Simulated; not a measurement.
Pu V, 90 electrons, occupied as [Rn] 5f4.

All-electron calculation, Dirac Kohn-Sham, revPBE, spin-unpolarised, spherical densities, finite nucleus; open shells fill j = l - 1/2 first; Fermi nuclear charge, rms radius 5.8948 fm. Program: a radial shooting solver on a logarithmic mesh with Libxc functionals.

Energy parts (hartree):
total: -29667.5584
kinetic: 36705.4157
electron-nucleus: -76771.9093
Hartree: 10896.1562
exchange-correlation: -497.2210

Orbitals (lengths in bohr, moments of r in powers of bohr; <r^-3> diverges for s and p1/2; r(90%) holds 90 % of the orbital's charge):
orbital  occ.  eigenvalue (hartree)  <r^-3>  r(90%)      <r^2>      <r>
1s1/2       2             -4480.275       -  0.0246  0.0002466  0.01323
2s1/2       2             -844.9342       -  0.0867   0.003618  0.05470
2p1/2       2             -816.3461       -  0.0749   0.002477  0.04413
2p3/2       4             -659.7752   38220  0.0889   0.003639  0.05464
3s1/2       2             -215.9358       -   0.211    0.02341   0.1425
3p1/2       2             -202.7045       -   0.202    0.02096   0.1336
3p3/2       4             -166.4260    9569   0.229    0.02705   0.1525
3d3/2       4             -145.2772    1707   0.204    0.02024   0.1313
3d5/2       6             -138.0031    1297   0.211    0.02186   0.1369
4s1/2       2             -56.85495       -   0.443     0.1080   0.3091
4p1/2       2             -50.80954       -   0.445     0.1074   0.3070
4p3/2       4             -41.24781    2555   0.497     0.1344   0.3439
4d3/2       4             -31.57594   429.5   0.503     0.1330   0.3398
4d5/2       6             -29.82855   317.3   0.518     0.1415   0.3507
4f5/2       6             -17.10690   79.41   0.523     0.1334   0.3379
4f7/2       8             -16.64292   74.11   0.530     0.1375   0.3432
5s1/2       2             -13.91909       -   0.903     0.4578   0.6399
5p1/2       2             -11.52511       -   0.944     0.4944   0.6635
5p3/2       4              -9.19932   619.4    1.06     0.6180   0.7421
5d3/2       4              -5.67019   87.28    1.20     0.7707   0.8241
5d5/2       6              -5.32143   63.59    1.24     0.8224   0.8513
5f5/2       4              -1.58896   8.140    1.91      1.769    1.219
5f7/2       0              -1.54366   7.451    1.95      1.846    1.245
6s1/2       2              -3.26611       -    1.95      2.131    1.383
6p1/2       2              -2.54049       -    2.17      2.584    1.521
6p3/2       4              -2.12200   108.9    2.45      3.299    1.719
6d3/2       0              -1.25018   10.64    3.25      5.623    2.235
6d5/2       0              -1.20793   7.742    3.35      5.991    2.308
7s1/2       0              -1.14924       -    4.15      9.796    2.977

The highest occupied level is 5f5/2 at -43.238 eV. The density falls to 0.001 e/bohr^3 at r = 3.37 bohr.

The calculation behind this took 0.22 s of wall time on one thread (processor not recorded).
